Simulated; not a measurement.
Cu(C2H4)(SiH3) (C₂H₇CuSi). The state is a singlet with charge 0. Geometry PBE0-D4/def2-SVP, basis def2-TZVP.

```json
{"run": "A", "HOMO (eV)": "-5.88", "LUMO (eV)": "-2.45"}
{"run": "B", "HOMO (eV)": "-8.77", "LUMO (eV)": "0.16"}
{"run": "C", "HOMO (eV)": "-8.42", "LUMO (eV)": "0.12"}
{"run": "D", "HOMO (eV)": "-5.42", "LUMO (eV)": "-2.92"}
{"run": "E", "HOMO (eV)": "-6.25", "LUMO (eV)": "-2.02"}
{"run": "F", "HOMO (eV)": "-7.97", "LUMO (eV)": "1.53"}
```

LC-ωPBE has ω = 0.4 bohr⁻¹.

Task: The runs used HF, LC-ωPBE, PBE, PBE0, r2SCANh, ωB97X-V. Estimate which is which.

Result: A r2SCANh (10 % exact exchange); B LC-ωPBE (range-separated); C ωB97X-V (range-separated); D PBE (0 % exact exchange); E PBE0 (25 % exact exchange); F HF (100 % exact exchange). Exact exchange lowers occupied and raises empty levels; among semilocal functionals meta-GGAs tend to open the gap a little, and such runs are hard to tell apart. The gap grows from 2.51 eV (PBE) to 9.49 eV (HF).

Cost: 6 timed runs behind this (inputs of 11 atoms) took 1.6 to 8 s of wall time each (median 2.6 s), on 4 threads of Arm Neoverse V1. The hosts were shared with other jobs. The program was a development build.
